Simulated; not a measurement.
Born–Oppenheimer molecular dynamics of CH8ClNSi (12 atoms, charge 0, multiplicity 1). It starts from a rough guess of a transition structure, not a stationary point.

Computed with UKS r2SCAN/STO-3G.

| Quantity | Value |
| --- | --- |
| ensemble | NVE (velocity Verlet) |
| time step | 0.5 fs |
| steps asked | 150 |
| starting velocities drawn for | 100 K |
| seed | 331743 |

Frames 5 fs apart, positions in Å, forces in eV/Å.

Velocities at 0 fs (Å/ps):

```
Si 0.24 -3.01 0.99
N 1.08 -1.38 -1.05
H 9.25 11.12 21.11
H 2.98 -6.38 -7.02
Cl -0.60 1.44 -0.25
H 0.32 11.29 0.95
C -0.26 2.23 -3.22
H 1.29 7.39 -4.79
H -7.15 9.40 -0.69
H -2.23 -12.66 22.79
H -5.07 1.22 3.78
H 3.14 4.64 -2.14
```

```xyz
12
Properties=species:S:1:pos:R:3:forces:R:3 time_fs=0 energy_less_start_eV=0.000 T=100
Si 0.311 -0.638 -0.860 -0.14 -1.14 2.70
N 1.074 1.044 0.193 -5.55 -3.61 0.82
H 1.678 -1.149 -0.789 -0.04 -0.12 -0.05
H -0.393 -1.873 -1.295 0.18 0.52 0.22
Cl -0.184 0.572 -2.411 -0.41 1.42 -1.95
H -0.065 0.630 0.754 4.44 2.36 -1.59
C -1.091 -0.325 0.771 0.45 -1.22 -0.97
H 1.891 0.958 0.780 1.65 -0.08 1.15
H 1.058 1.964 -0.225 0.01 1.91 -0.71
H -1.667 0.586 0.970 -0.22 0.34 0.19
H -0.752 -0.766 1.707 -0.07 -0.05 0.48
H -1.861 -1.003 0.406 -0.29 -0.33 -0.29
12
Properties=species:S:1:pos:R:3:forces:R:3 time_fs=5 energy_less_start_eV=-0.668 T=627
Si 0.310 -0.658 -0.843 -1.49 -0.41 3.18
N 1.053 1.027 0.189 11.47 3.80 -6.46
H 1.698 -1.110 -0.695 -0.30 -0.11 -0.13
H -0.354 -1.855 -1.311 -0.02 -0.28 -0.18
Cl -0.188 0.584 -2.418 -0.03 0.97 -1.18
H 0.318 0.931 0.683 -9.30 -0.51 7.53
C -1.088 -0.330 0.747 -0.23 -1.97 -0.92
H 1.950 0.992 0.812 -1.72 -0.06 -1.06
H 1.021 2.033 -0.222 0.17 -1.59 0.44
H -1.667 0.578 1.063 1.05 0.05 -1.06
H -0.775 -0.761 1.723 0.31 -0.08 -0.56
H -1.879 -1.014 0.380 0.10 0.19 0.41
12
Properties=species:S:1:pos:R:3:forces:R:3 time_fs=10 energy_less_start_eV=-1.146 T=984
Si 0.297 -0.681 -0.800 -2.73 0.27 1.99
N 1.080 1.038 0.158 -4.93 2.37 5.15
H 1.667 -1.104 -0.627 0.21 -0.16 0.04
H -0.313 -1.880 -1.358 0.08 -0.09 -0.09
Cl -0.192 0.602 -2.434 0.32 0.24 -0.10
H 0.236 1.309 1.148 3.76 -1.41 -4.53
C -1.083 -0.374 0.704 1.12 -1.74 -1.34
H 1.918 1.016 0.767 1.57 -0.03 0.17
H 1.038 2.011 -0.232 0.60 0.52 -0.75
H -1.492 0.615 0.950 0.20 0.26 -0.67
H -0.730 -0.783 1.655 0.32 -0.16 0.12
H -1.918 -1.010 0.416 -0.52 -0.07 0.03
12
Properties=species:S:1:pos:R:3:forces:R:3 time_fs=15 energy_less_start_eV=-1.763 T=1472
Si 0.263 -0.704 -0.742 -1.49 -0.92 -1.07
N 1.061 1.089 0.192 8.14 -1.13 -8.02
H 1.656 -1.126 -0.551 -0.34 0.23 0.17
H -0.254 -1.921 -1.421 0.21 0.49 0.24
Cl -0.194 0.622 -2.450 0.50 -0.34 0.87
H 0.689 1.443 0.931 -6.22 3.97 9.46
C -1.062 -0.449 0.637 0.55 0.01 -0.36
H 2.068 1.024 0.650 -1.26 -0.54 -1.61
H 1.179 2.016 -0.375 -0.15 -1.60 0.08
H -1.247 0.651 0.687 -0.26 -0.98 0.39
H -0.628 -0.821 1.584 -0.34 0.45 -0.04
H -2.019 -0.989 0.471 0.67 0.36 -0.13
12
Properties=species:S:1:pos:R:3:forces:R:3 time_fs=20 energy_less_start_eV=-1.413 T=1189
Si 0.216 -0.732 -0.693 1.06 -0.26 -3.65
N 1.095 1.161 0.208 -0.68 2.11 2.27
H 1.593 -1.105 -0.433 0.13 0.15 0.25
H -0.159 -1.886 -1.452 -0.28 -0.57 -0.35
Cl -0.193 0.639 -2.460 0.59 -0.67 1.46
H 0.685 1.779 1.251 2.44 -2.29 -4.78
C -1.028 -0.526 0.565 -0.23 0.83 1.67
H 2.124 0.903 0.309 -0.18 -0.10 1.48
H 1.288 1.851 -0.596 -1.30 0.49 0.75
H -1.077 0.545 0.504 -1.01 0.89 0.89
H -0.586 -0.778 1.528 -0.28 0.01 0.42
H -2.026 -0.925 0.487 -0.26 -0.61 -0.41
12
Properties=species:S:1:pos:R:3:forces:R:3 time_fs=25 energy_less_start_eV=-1.434 T=1207
Si 0.179 -0.764 -0.675 3.26 -0.91 -5.97
N 1.132 1.247 0.233 1.79 -6.24 -8.43
H 1.541 -1.051 -0.265 -0.02 -0.10 -0.15
H -0.110 -1.933 -1.524 -0.04 0.23 0.41
Cl -0.188 0.652 -2.460 0.60 -0.88 1.78
H 1.021 1.837 0.929 -0.90 5.77 7.05
C -1.007 -0.582 0.528 -3.74 2.96 4.03
H 2.094 0.801 0.261 -0.53 0.88 0.56
H 1.152 1.804 -0.666 -0.13 -0.05 0.52
H -1.124 0.529 0.513 -0.58 -0.67 0.33
H -0.616 -0.733 1.541 -0.25 -0.53 -0.06
H -2.029 -0.971 0.420 0.53 -0.45 -0.07
12
Properties=species:S:1:pos:R:3:forces:R:3 time_fs=30 energy_less_start_eV=-1.532 T=1280
Si 0.167 -0.802 -0.704 1.92 0.63 -2.76
N 1.174 1.304 0.215 0.26 3.27 3.29
H 1.492 -1.018 -0.136 -0.04 -0.18 -0.64
H -0.080 -1.962 -1.529 -0.17 -0.28 0.07
Cl -0.179 0.659 -2.448 0.60 -1.04 1.78
H 1.331 2.225 1.017 -0.91 -3.58 -3.28
C -1.048 -0.588 0.561 -2.10 0.39 1.46
H 2.138 0.789 0.337 -1.01 1.70 -1.52
H 0.965 1.821 -0.741 1.90 -0.90 1.23
H -1.317 0.455 0.605 -0.36 0.74 -0.03
H -0.694 -0.805 1.566 0.13 -0.50 0.10
H -1.963 -1.135 0.337 -0.21 -0.27 0.30
12
Properties=species:S:1:pos:R:3:forces:R:3 time_fs=35 energy_less_start_eV=-2.179 T=1773
Si 0.170 -0.836 -0.757 -1.31 1.49 -0.03
N 1.206 1.391 0.235 -0.27 -3.81 -2.54
H 1.452 -1.021 -0.144 0.61 -0.01 -0.48
H -0.089 -2.043 -1.509 -0.19 -0.13 -0.02
Cl -0.166 0.659 -2.425 0.62 -1.26 1.51
H 1.501 2.189 0.694 0.64 4.92 3.17
C -1.135 -0.582 0.625 -0.33 -1.26 -1.15
H 2.176 0.986 0.155 0.13 -0.70 -0.21
H 1.112 1.768 -0.741 -0.25 0.12 -0.41
H -1.573 0.442 0.698 0.47 -0.88 0.02
H -0.754 -0.965 1.591 0.08 0.68 -0.29
H -1.909 -1.326 0.324 -0.20 0.84 0.43
12
Properties=species:S:1:pos:R:3:forces:R:3 time_fs=40 energy_less_start_eV=-1.541 T=1287
Si 0.163 -0.858 -0.811 -2.24 0.68 1.40
N 1.245 1.461 0.246 4.47 3.35 -3.21
H 1.517 -1.022 -0.275 -0.24 0.30 -0.50
H -0.139 -2.138 -1.488 0.00 0.67 0.19
Cl -0.149 0.651 -2.391 0.42 -1.13 0.85
H 1.609 2.530 0.659 -1.18 -3.36 -1.18
C -1.225 -0.602 0.667 2.15 -2.22 -2.41
H 2.296 1.089 -0.062 -1.79 0.46 2.04
H 1.200 1.780 -0.867 -1.25 -0.05 2.57
H -1.755 0.328 0.796 0.21 0.80 -0.05
H -0.782 -0.997 1.582 0.29 0.60 0.43
H -1.932 -1.378 0.391 -0.84 -0.11 -0.13
12
Properties=species:S:1:pos:R:3:forces:R:3 time_fs=45 energy_less_start_eV=-2.166 T=1760
Si 0.138 -0.872 -0.854 -2.41 1.24 2.46
N 1.330 1.562 0.223 -1.87 -1.55 -0.66
H 1.549 -0.961 -0.511 -0.23 0.15 0.08
H -0.198 -2.124 -1.447 -0.19 -0.47 -0.55
Cl -0.129 0.635 -2.352 0.04 -0.51 0.11
H 1.544 2.488 0.522 0.80 2.95 2.02
C -1.281 -0.660 0.667 1.13 -0.25 -1.11
H 2.278 1.176 0.089 1.05 -0.36 -0.58
H 1.020 1.854 -0.740 0.16 -0.84 -0.59
H -1.834 0.297 0.860 1.05 -0.31 -0.87
H -0.767 -0.895 1.626 -0.32 -0.21 -0.54
H -2.088 -1.405 0.460 0.78 0.16 0.23
12
Properties=species:S:1:pos:R:3:forces:R:3 time_fs=50 energy_less_start_eV=-1.665 T=1382
Si 0.092 -0.879 -0.876 -2.46 -1.22 2.04
N 1.401 1.665 0.200 0.21 0.70 0.97
H 1.531 -0.867 -0.729 -0.06 -0.20 0.69
H -0.284 -2.158 -1.501 0.26 0.54 -0.06
Cl -0.108 0.616 -2.312 -0.60 0.54 -0.83
H 1.568 2.671 0.619 -0.23 -1.83 -1.16
C -1.308 -0.725 0.640 2.66 0.72 -1.30
H 2.434 1.201 0.172 -2.89 1.62 -1.37
H 0.794 1.787 -0.744 3.06 -0.30 1.76
H -1.728 0.270 0.743 -0.21 0.61 -0.67
H -0.794 -0.839 1.594 0.27 -0.67 0.26
H -2.128 -1.432 0.557 -0.02 -0.52 -0.32
12
Properties=species:S:1:pos:R:3:forces:R:3 time_fs=55 energy_less_start_eV=-2.003 T=1635
Si 0.026 -0.894 -0.881 -0.57 -1.89 1.52
N 1.462 1.767 0.202 -1.82 0.51 4.32
H 1.484 -0.822 -0.787 -0.39 -0.52 0.98
H -0.322 -2.109 -1.586 0.14 -0.07 -0.18
Cl -0.092 0.601 -2.277 -0.87 1.43 -1.30
H 1.571 2.729 0.618 -0.10 -0.47 -1.02
C -1.288 -0.776 0.590 1.57 0.94 -0.60
H 2.343 1.406 -0.015 4.01 -1.04 -0.28
H 1.016 1.731 -0.673 -2.04 1.13 -2.91
H -1.629 0.286 0.489 -0.36 -1.01 0.61
H -0.787 -0.906 1.571 -0.04 0.36 -0.44
H -2.117 -1.520 0.583 0.48 0.63 -0.72
```

Of the whole run (75 fs, mean temperature of the second half 1482 K): The conserved energy stayed within 2.5 meV per atom of its start (net change -0.72 meV per atom), so there is no drift, though single steps change it by up to 24 meV in the whole system, a sign of fast motions only just resolved. The kinetic energy rose, since the run started high on the potential surface and went downhill. It ends in pieces (CH5ClSi + H3N), so much of that is their flight and rotation, not heat. A run of 0.075 ps of so small a system gives no equilibrium averages. The orbitals were unrestricted but ended closed-shell. Limits of this set-up: minimal basis.

Run time: 11 min on 1 thread of Intel(R) Xeon(R) CPU @ 2.60GHz (Ice Lake), with other jobs on the host, peak memory 0.18 GiB.
